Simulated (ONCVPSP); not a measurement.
**Ga: ONCV pseudisation with LDA (Perdew-Zunger), scalar-relativistic reference atom.**

Ga, optimised norm-conserving Vanderbilt (ONCV), made with ONCVPSP 4.0.1 (LDA (Perdew-Zunger), scalar-relativistic). Core [Ar], reference 3d10 4s2 4p1. Waves: 4s: rc 2.05 bohr, ncon 4, nbas 7, qcut 2.7 1/bohr, 1 projector; 4p: rc 2.40 bohr, ncon 3, nbas 7, qcut 3.2 1/bohr, 3 projectors, debl 2.2 Ha; 3d: rc 0.95 bohr, ncon 5, nbas 10, qcut 15.2 1/bohr, 2 projectors, debl 1.1 Ha. Local part: polynomial inside 0.95 bohr (lpopt 5, dvloc0 0 Ha). Core correction: Teter function, fcfact 3.25, rcfact 1.5.

All-electron outer shells of the reference configuration (LDA (Perdew-Zunger), scalar-relativistic, ld1.x):

```tsv
shell	level (eV)	outermost node (bohr)	outermost maximum (bohr)
3s	-147.43	0.27	0.56
3p	-98.65	0.24	0.56
3d	-19.40	–	0.53
4s	-9.17	0.81	1.87
4p	-2.74	0.87	2.53
```

(1) Estimate the cutoffs (Ha) at which the residual kinetic energy of the hardest occupied pseudo-wave falls to 1 and 0.1 mHa per electron.

(2) Does the potential have ghost states?

(3) Which valence shell sets the plane-wave cutoff?

Answers

(1) 105 Ha and 147 Ha.

(2) Ghosts flagged at negative energy: s at -93.5 eV; GHOST(+) flagged for p at 177.9 eV. A true bound ghost makes a file unfit for plane-wave use.

(3) 3d: 105 Ha for 1 mHa per electron, against 22 Ha for 4s.

Its largest configuration-test error is -202 meV (3d9 4s2 4p1). 1 of 4 tests not solved or not reliable.

The ONCVPSP run behind this took 3.5 s of wall time on one thread (processor not recorded).
